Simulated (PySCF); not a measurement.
# How methods differ on the excitation energy of Po²⁺

Po²⁺ [Xe] 4f14 5d10 6s2 6p2 (3P) → Po²⁺ [Xe] 4f14 5d10 6s1 6p3 (5S), as a difference of total energies. Calculation: PySCF 2.14, in x2c-QZVPPall (16s10p9d6f1g, 142 functions); scalar relativity by spin-free X2C-1e. Correlated levels: valence: [Xe] 4f14 5d10 frozen; valence and next inner shell: [Kr] 4d10 4f14 frozen. The calculations carry no spin-orbit coupling.

```
                                method  excitation energy (eV)
                                   UHF                   7.877
                                   LDA                  10.785
                                   PBE                  10.479
                                  PBE0                   9.974
                                r2SCAN                   9.751
                                  ROHF                   7.936
                         MP2 (valence)                   8.632
                     SCS-MP2 (valence)                   8.964
    MP2 (valence and next inner shell)                   9.812
SCS-MP2 (valence and next inner shell)                   9.941
```

Question: How much does correlation contribute at MP2 (valence and next inner shell)?

Answer: 9.812 − (7.877) = 1.935 eV, measured against UHF.

Spin-orbit coupling is strong in these open shells (close to jj coupling). The scalar numbers leave it out and a first-order estimate fails, so it can dominate the gap to the real levels.
